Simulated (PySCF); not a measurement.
Intended: IIn, charge +1, doublet, at a GFN2-xTB geometry (such geometries of metal compounds can be far from the true shape) (a state made from the parent by changing its charge; the spin is typed, not shown lowest) (core potentials on I, In), HF/def2-SVP (PySCF).

The PySCF input:
```python
from pyscf import gto, scf

mol = gto.M(
    atom='''
In   -0.00000000   -0.00000000   -3.19968545
I     0.00000000    0.00000000    2.95819976
''',
    basis='def2-svp',
    ecp={'I': 'def2-svp', 'In': 'def2-svp'},
    charge=1,
    spin=1,
    verbose=4,
)

mf = scf.UHF(mol)
mf.kernel()
```

Output, abridged:

```
PySCF version 2.14.0

[INPUT] verbose = 4
[INPUT] num. atoms = 2
[INPUT] num. electrons = 45
[INPUT] charge = 1
[INPUT] spin (= nelec alpha-beta = 2S) = 1
[INPUT] symmetry False subgroup None
[INPUT] Mole.unit = angstrom
[INPUT] Symbol           X                Y                Z      unit          X                Y                Z       unit  Magmom
[INPUT]  1 In     0.000000000000   0.000000000000  -3.199685450000 AA    0.000000000000   0.000000000000  -6.046529185256 Bohr   0.0
[INPUT]  2 I      0.000000000000   0.000000000000   2.958199760000 AA    0.000000000000   0.000000000000   5.590187368154 Bohr   0.0

nuclear repulsion = 45.1158191909524
number of shells = 20
number of NR pGTOs = 122
number of NR cGTOs = 52
basis = def2-svp
ecp = {'I': 'def2-svp', 'In': 'def2-svp'}

******** <class 'pyscf.scf.uhf.UHF'> ********
method = UHF
initial guess = minao
damping factor = 0
level_shift factor = 0
DIIS = <class 'pyscf.scf.diis.CDIIS'>
diis_start_cycle = 1
diis_space = 8
diis_damp = 0
SCF conv_tol = 1e-09
SCF conv_tol_grad = None
SCF max_cycles = 50
direct_scf = True
direct_scf_tol = 1e-13
number electrons alpha = 23  beta = 22
Set gradient conv threshold to 3.16228e-05
init E= -432.165500739482

cycle= 1 E= -484.210105984052  delta_E=  -52  |g|= 1.64  |ddm|= 9.77
cycle= 2 E= -479.905689331091  delta_E=  4.3  |g|= 1.25  |ddm|= 4.07
cycle= 3 E= -484.862566549822  delta_E= -4.96  |g|= 0.746  |ddm|= 3.51
cycle= 4 E= -485.175954627276  delta_E= -0.313  |g|= 0.355  |ddm|= 1.02

cycle= 5 E= -483.616273598878  delta_E= 1.56  |g|= 0.681  |ddm|= 2.47

cycle= 6 E= -485.649698852995  delta_E= -2.03  |g|= 0.118  |ddm|= 1.87
cycle= 7 E= -485.662726389535  delta_E= -0.013  |g|= 0.0555  |ddm|= 0.215
cycle= 8 E= -485.666170522279  delta_E= -0.00344  |g|= 0.0105  |ddm|= 0.169
cycle= 9 E= -485.666345812475  delta_E= -0.000175  |g|= 0.00464  |ddm|= 0.0347
cycle= 10 E= -485.666413283167  delta_E= -6.75e-05  |g|= 0.00244  |ddm|= 0.0207
cycle= 11 E= -485.66645607413  delta_E= -4.28e-05  |g|= 0.00152  |ddm|= 0.0176
cycle= 12 E= -485.666478324787  delta_E= -2.23e-05  |g|= 0.000218  |ddm|= 0.0221
cycle= 13 E= -485.666478515906  delta_E= -1.91e-07  |g|= 3.6e-05  |ddm|= 0.00204
cycle= 14 E= -485.666478517846  delta_E= -1.94e-09  |g|= 9.2e-06  |ddm|= 0.000169
cycle= 15 E= -485.666478518015  delta_E= -1.69e-10  |g|= 2e-06  |ddm|= 5.54e-05
Extra cycle  E= -485.666478518021  delta_E= -6.14e-12  |g|= 9.17e-07  |ddm|= 5.69e-06
converged SCF energy = -485.666478518021  <S^2> = 0.75580073  2S+1 = 2.0057923
```

**Question.** Diagnose this run.

**Answer.** Coordinates in bohr were typed where the program reads ångström. The run ends without an error, but with the wrong result: -485.66648 Eh against -485.65897 Eh for the correct input (-4.71 kcal/mol). The two runs also settle in different states (unpaired electron in a π orbital here, in a σ orbital for the correct input, which is not shown to be the lowest state), so this difference is not the effect of the bond length alone. Signs: nuclear repulsion 45.12 Eh in place of 85.26 Eh; <S^2> 0.76 in place of 0.79. Mend: convert the coordinates to ångström or declare the unit.
```diff
     atom='''
-In   -0.00000000   -0.00000000   -3.19968545
-I     0.00000000    0.00000000    2.95819976
+In   -0.00000000   -0.00000000   -1.69320062
+I     0.00000000    0.00000000    1.56541190
 ''',
```
